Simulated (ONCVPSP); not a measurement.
PBE ONCV dataset for Cr (Z = 24), scalar-relativistic all-electron reference.

Input for ONCVPSP 4.0.1:

```
# ATOM AND REFERENCE CONFIGURATION
# atsym  z   nc   nv     iexc    psfile
  Cr 24.00    3    5        4      upf
#
#   n    l    f
    1    0    2.00
    2    0    2.00
    2    1    6.00
    3    0    2.00
    3    1    6.00
    3    2    5.00
    4    0    0.50
    4    1    0.50
#
# PSEUDOPOTENTIAL AND OPTIMIZATION
# lmax
    2
#
#   l,   rc,      ep,       ncon, nbas, qcut
    0    1.40    0.00    4    8    8.30
    1    1.40    0.00    4    9   11.80
    2    1.45    0.00    3    8   10.60
#
# LOCAL POTENTIAL
# lloc, lpopt,  rc(5),   dvloc0
    4    4    1.30    2.00
#
# VANDERBILT-KLEINMAN-BYLANDER PROJECTORs
# l, nproj, debl
    0    2    1.40
    1    2    2.90
    2    2    2.10
#
# MODEL CORE CHARGE
# icmod, fcfact, rcfact
    3    3.00    1.60
#
# LOG DERIVATIVE ANALYSIS
# epsh1, epsh2, depsh
   -4.00    5.00    0.02
#
# OUTPUT GRID
# rlmax, drl
    6.00    0.01
#
# TEST CONFIGURATIONS
# ncnf
    4
# nvcnf
#   n    l    f
    5
    3    0    2.00
    3    1    6.00
    3    2    5.00
    4    0    1.00
    4    1    0.00
#
    5
    3    0    2.00
    3    1    6.00
    3    2    5.00
    4    0    0.00
    4    1    0.00
#
    5
    3    0    2.00
    3    1    6.00
    3    2    4.00
    4    0    0.00
    4    1    0.00
#
    5
    3    0    2.00
    3    1    5.00
    3    2    5.00
    4    0    1.00
    4    1    0.00
#
```

Command:

```bash
oncvpsp.x < Cr.dat > Cr.out
```

The program printed (shortened: citation, most of the input echo, consistency checks and plot data are left out):

```
ONCVPSP  (Optimized Norm-Conservinng Vanderbilt PSeudopotential)
scalar-relativistic version 4.0.1

#   n    l    f        energy (Ha)
    1    0    2.00    -2.1614832E+02
    2    0    2.00    -2.4541562E+01
    2    1    6.00    -2.0629870E+01
    3    0    2.00    -2.7457760E+00
    3    1    6.00    -1.6969816E+00
    3    2    5.00    -1.3313068E-01
    4    0    0.50    -1.6576767E-01
    4    1    0.50    -5.0940996E-02

Reference configufation results
  iterations    32
  all-electron total energy (Ha)   -1.05047157D+03

Begin loop to  construct optimized pseudo wave functions
and semi-local pseudopoentials for all angular momenta

Calculating optimized projector #   1

 for l=   0

    Fraction of norm inside rc  0.918495
    Optimizing pswf for qcut=   8.30 a_B^-1,  ecut=  34.48 Ha
    Residual kinetic energy error=  8.09D-06 Ha

    Energy error per electron        Cutoff
         Ha          eV             Ha
         0.01000     0.27211       17.70
         0.00100     0.02721       24.79
         0.00010     0.00272       29.58
         0.00001     0.00027       34.82

Calculating optimized projector #   2

 for l=   0

    Fraction of norm inside rc  0.032222
    Optimizing pswf for qcut=   8.30 a_B^-1,  ecut=  34.48 Ha
    Residual kinetic energy error=  3.76D-06 Ha

    Energy error per electron        Cutoff
         Ha          eV             Ha
         0.01000     0.27211        5.67
         0.00100     0.02721       20.12
         0.00010     0.00272       27.20
         0.00001     0.00027       32.46

Calculating optimized projector #   1

 for l=   1

    Fraction of norm inside rc  0.869112
    Optimizing pswf for qcut=  11.79 a_B^-1,  ecut=  69.46 Ha
    Residual kinetic energy error=  2.03D-09 Ha

    Energy error per electron        Cutoff
         Ha          eV             Ha
         0.01000     0.27211       20.90
         0.00100     0.02721       27.49
         0.00010     0.00272       33.39
         0.00001     0.00027       38.38

Calculating optimized projector #   2

 for l=   1

    Fraction of norm inside rc  0.012943
    Optimizing pswf for qcut=  11.79 a_B^-1,  ecut=  69.46 Ha
    Residual kinetic energy error=  1.49D-10 Ha

    Energy error per electron        Cutoff
         Ha          eV             Ha
         0.01000     0.27211       10.69
         0.00100     0.02721       18.00
         0.00010     0.00272       24.62
         0.00001     0.00027       30.17

   Wellstate for l =  2  n =  5
     eigenvalue =   1.9669
     asymptotic potential =   2.4669
     half-point radius =  3.6681

Calculating optimized projector #   1

 for l=   2

    Fraction of norm inside rc  0.603157
    Optimizing pswf for qcut=  10.60 a_B^-1,  ecut=  56.19 Ha
    Residual kinetic energy error=  4.08D-06 Ha

    Energy error per electron        Cutoff
         Ha          eV             Ha
         0.01000     0.27211       34.21
         0.00100     0.02721       41.56
         0.00010     0.00272       47.29
         0.00001     0.00027       52.82

Calculating optimized projector #   2

 for l=   2

    Fraction of norm inside rc  0.086761
    Optimizing pswf for qcut=  10.60 a_B^-1,  ecut=  56.19 Ha
    Residual kinetic energy error=  4.82D-06 Ha

    Energy error per electron        Cutoff
         Ha          eV             Ha
         0.01000     0.27211       34.68
         0.00100     0.02721       43.00
         0.00010     0.00272       49.39
         0.00001     0.00027       54.39

Construct Vanderbilt / Kleinmman-Bylander projectors

B matrix Hermiticity error, ll=   0
   1   2    1.8824E-04

  Orthonormal projector coefficients  4.1692E+00 -1.2692E+00

B matrix Hermiticity error, ll=   1
   1   2    6.8446E-05

  Orthonormal projector coefficients -4.0711E+00 -6.8366E-01

B matrix Hermiticity error, ll=   2
   1   2   -1.4681E-04

  Orthonormal projector coefficients -1.1129E+01 -2.9385E+00

Model core correction analysis
  based on d2Exc/dn_idn_j

d2excae - all-electron derivatives

   -4.172945D-02   -3.819127D-02   -2.390623D-02   -1.928734D-03
   -6.932239D-04
   -3.819160D-02   -3.616306D-02   -2.383309D-02   -2.402279D-03
   -7.781384D-04
   -2.390674D-02   -2.383337D-02   -2.175932D-02   -1.036420D-02
   -4.902590D-03
   -1.928274D-03   -2.401281D-03   -1.036093D-02   -3.413317D-02
   -2.585881D-02
   -6.931767D-04   -7.779092D-04   -4.897315D-03   -2.585089D-02
   -3.229411D-02

d2excps - pseudofunction derivatives with no core correction

   -4.660779D-02   -3.951960D-02   -2.510555D-02   -2.356239D-03
   -7.664698D-04
   -3.952092D-02   -3.758302D-02   -2.579597D-02   -2.515303D-03
   -8.298211D-04
   -2.510601D-02   -2.579624D-02   -2.296298D-02   -1.034978D-02
   -4.931012D-03
   -2.355906D-03   -2.514313D-03   -1.034651D-02   -3.416318D-02
   -2.586425D-02
   -7.664583D-04   -8.295954D-04   -4.925738D-03   -2.585633D-02
   -3.229739D-02

rms 2nd derivative error    1.292864E-03

rmatch, rhocmatch    0.4681   26.9236

Teter function model core charge with specified parameters

d2excps - pseudofunction derivatives with core correction

   -3.707920D-02   -3.505347D-02   -2.361664D-02   -1.741491D-03
   -6.374083D-04
   -3.505347D-02   -3.434408D-02   -2.452359D-02   -2.232166D-03
   -7.364467D-04
   -2.361684D-02   -2.452380D-02   -2.243104D-02   -1.025138D-02
   -4.892731D-03
   -1.740996D-03   -2.231155D-03   -1.024811D-02   -3.412424D-02
   -2.585634D-02
   -6.373479D-04   -7.362140D-04   -4.887456D-03   -2.584842D-02
   -3.229479D-02

rms 2nd derivative error    1.361812E-03

Pseudoatom total energy  -86.617170

Diagnostic tests using Vanderbilt-Kleinman-Bylander pseudopotentials
  1 or more projectors used as specified by nproj input data

   l    rcore       rmatch      e in        delta e   norm test  slope test

   0   1.4073591   1.4500896  -2.7457760   0.0000011   1.0001558   1.0001513
   0   1.4073591   1.4500896  -0.1657677   0.0000034   1.0000399   1.0000342

   1   1.4073591   1.4500896  -1.6969816  -0.0000085   1.0001314   1.0001408
   1   1.4073591   1.4500896  -0.0509410   0.0000015   1.0000505   1.0000501

   2   1.4500896   1.4941174  -0.1331307  -0.0000223   1.0000423   0.9999632
   2   1.4500896   1.4941174   1.9668693  -0.0000170   1.0002237   1.0002237

 Testing for bound ghosts
   n   l    E NL Schr. Eq   E Basis Diag.   E Cutoff

   1   0       -2.745775       -2.745771    133.14
   2   0       -0.165764       -0.010083    133.14

   2   1       -1.696990       -1.696934    199.91
   3   1       -0.050939        0.237436    199.91

   3   2       -0.133153       -0.121298    163.66

 Testing for highly-localized positive-energy ghosts
       l    <radius>/rc     E Basis Diag.   E Cutoff

Test configuration 0

   n   l     f        eae           eps        diff
   1   0  2.0000 -216.14831709
   2   0  2.0000  -24.54156236
   2   1  6.0000  -20.62986970
   3   0  2.0000   -2.74577603   -2.74577488    1.15D-06
   3   1  6.0000   -1.69698163   -1.69699012   -8.49D-06
   3   2  5.0000   -0.13313068   -0.13315301   -2.23D-05
   4   0  0.5000   -0.16576767   -0.16576427    3.40D-06
   4   1  0.5000   -0.05094100   -0.05093945    1.54D-06

    Total energies and differences
      AE_ref= -1.05047157D+03  AE_tst= -1.05047157D+03  dif=  0.00D+00
      PS_ref= -8.66171697D+01  PS_tst= -8.66171697D+01  dif=  6.39D-13
      PSP excitation error= -6.39D-13

Test configuration 1

   n   l     f        eae           eps        diff
   1   0  2.0000 -216.12151506
   2   0  2.0000  -24.51717551
   2   1  6.0000  -20.60530078
   3   0  2.0000   -2.71913842   -2.71909338    4.50D-05
   3   1  6.0000   -1.67000899   -1.67004437   -3.54D-05
   3   2  5.0000   -0.10706025   -0.10706438   -4.13D-06
   4   0  1.0000   -0.14726729   -0.14729276   -2.55D-05

    Total energies and differences
      AE_ref= -1.05047157D+03  AE_tst= -1.05052795D+03  dif= -5.64D-02
      PS_ref= -8.66171697D+01  PS_tst= -8.66735472D+01  dif= -5.64D-02
      PSP excitation error=  4.54D-07

Test configuration 2

   n   l     f        eae           eps        diff
   1   0  2.0000 -216.38041077
   2   0  2.0000  -24.76630002
   2   1  6.0000  -20.85527375
   3   0  2.0000   -2.97610283   -2.97613380   -3.10D-05
   3   1  6.0000   -1.92842173   -1.92832225    9.95D-05
   3   2  5.0000   -0.36288425   -0.36298284   -9.86D-05

    Total energies and differences
      AE_ref= -1.05047157D+03  AE_tst= -1.05027432D+03  dif=  1.97D-01
      PS_ref= -8.66171697D+01  PS_tst= -8.64199383D+01  dif=  1.97D-01
      PSP excitation error=  2.29D-05

Test configuration 3

psatom: WARNING lschvkbb convergence error n,l,iter=   3   1   5
ea(ii),et,emin,emax -6.012314E-02 -6.613545E-02 -6.613545E-02 -6.613545E-02
run_config: WARNING for fully non-local PS atom, stg. 1
 WARNING no output for configuration 4

Test configuration 4

   n   l     f        eae           eps        diff
   1   0  2.0000 -216.74295110
   2   0  2.0000  -25.05405840
   2   1  6.0000  -21.15132481
   3   0  2.0000   -3.20272165   -3.20824007   -5.52D-03
   3   1  5.0000   -2.14699861   -2.14931968   -2.32D-03
   3   2  5.0000   -0.54165020   -0.54203637   -3.86D-04
   4   0  1.0000   -0.42478682   -0.42484142   -5.46D-05

    Total energies and differences
      AE_ref= -1.05047157D+03  AE_tst= -1.04863486D+03  dif=  1.84D+00
      PS_ref= -8.66171697D+01  PS_tst= -8.47789179D+01  dif=  1.84D+00
      PSP excitation error= -1.54D-03
```

The run took about 5.5 s on one core of a shared server CPU.
